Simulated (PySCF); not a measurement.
Compound: (HGaNMe)3 ring, C3H12Ga3N3.
Geometry (PBE0-D3(BJ)/def2-SVP, Å), atoms numbered from 1 in this order:
```xyz
21
C3H12Ga3N3 angstrom
Ga     0.8005    1.5930   -0.5253
H      1.5131    2.9331   -0.8991
N      1.6096   -0.0315   -0.8189
C      2.8988   -0.0630   -1.4967
Ga     0.8622   -1.6190   -0.2690
H      1.6276   -2.9722   -0.4354
N     -0.7906   -1.5497    0.5346
C     -1.4175   -2.7947    0.9583
Ga    -1.6630    0.0369    0.8513
H     -3.0212    0.0718    1.6251
N     -0.8550    1.5846    0.2738
C     -1.5457    2.8510    0.4766
H      2.8028   -0.1692   -2.5937
H      3.4823    0.8577   -1.3202
H      3.5281   -0.9028   -1.1535
H     -0.6739   -3.5528    1.2619
H     -2.0853   -2.6479    1.8252
H     -2.0315   -3.2568    0.1625
H     -0.8411    3.6925    0.5983
H     -2.1772    2.8392    1.3823
H     -2.2097    3.1158   -0.3675
```

Level of theory: PySCF, PBE0-D3(BJ)/def2-SVP geometry optimisation, gas phase.

(1) Which atoms are bound to Ga1, and at what distances?

(2) List the angles at Ga1.

(3) What is the shape at Ga1?

(4) What are the other bond lengths?

(5) Give some angles away from the centre.

Results:

(1) 3 atoms: H2 1.563 Å, N11 1.838 Å, N3 1.838 Å. The nearest atom not counted as bound is C4, at 2.84 Å (others tie with it).

(2) 
```
     angle  degrees  distance of the outer atoms (Å)
 H2–Ga1–N3    121.2                             2.97
H2–Ga1–N11    121.2                             2.97
N3–Ga1–N11    117.5                             3.14
```

(3) Planar: angles 121.2°, 121.2° and 117.5°, sum 360.0°, 0.02 Å off the plane of its three neighbours.

(4) N3–C4, N7–C8, N11–C12 1.457 Å. (A selection.)

(5) Ga1–N3–C4 118.9°, Ga1–N3–Ga5 122.4°.

Charge 0, singlet. Stationary, but not proved a minimum.

One conformer stands for the species.

Run time: the PBE0-D3(BJ)/def2-SVP geometry optimisation behind this (21 atoms in its input) needed 5.8 min of wall time on 2 threads of Intel Xeon Platinum 8259CL, with a peak memory of 2 GiB. The host was shared with other jobs.
